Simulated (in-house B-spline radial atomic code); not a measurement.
RPA and G0W0 for Fm7+, [Rn] 5f7, highest spin, as one setting changes: the share of exact exchange in the PBE hybrid start. A dash marks a level of low quasi-particle weight. Computed with a B-spline radial code for spherical atoms: all electrons, scalar-relativistic (spin-free one-electron X2C), finite nucleus, each spin shell either full or empty, empty states to l = 9 with an (l + 1/2)⁻⁴ tail; G0W0 by contour deformation at full frequency.

Without the two-electron picture change, the correlation of inner shells comes somewhat too large for so heavy an element.

| share of exact exchange in the PBE hybrid start | mean-field level (eV) | G0W0 level (eV) | RPA correlation (Eh) |
| --- | --- | --- | --- |
| 0 | -110.55 | - | -8.8781 |
| 0.1 | -111.84 | 5f up -120.83 | -8.8238 |
| 0.2 | -113.14 | 5f up -121.08 | -8.7712 |
| 0.3 | ? | ? | ? |
| 0.4 | ? | ? | ? |
| 0.5 | -117.04 | 5f up -121.37 | -8.6216 |
| 0.6 | -118.35 | 5f up -121.42 | -8.5741 |
| 0.7 | -119.67 | 5f up -121.47 | -8.5275 |
| 0.8 | -120.99 | 5f up -121.51 | -8.4819 |
| 0.9 | -122.31 | 5f up -121.54 | -8.4371 |
| 1 | -123.24 | 6p down -122.91 | -8.3933 |

Q: What belongs in the row for 0.3?

A: mean-field level (eV): -114.43; G0W0 level (eV): 5f up -121.21; RPA correlation (Eh): -8.7201.

Q: What belongs in the row for 0.4?

A: mean-field level (eV): -115.74; G0W0 level (eV): 5f up -121.30; RPA correlation (Eh): -8.6703.

Q: At what share of exact exchange does G0W0 leave the highest level unchanged?

A: Near 0.84, where the shift changes sign (-0.519 eV at 0.8, +0.771 eV at 0.9).

Time and hardware: 10 timed runs behind this took 9.6 to 14 s of wall time each (median 11 s), on one thread (processor not recorded).
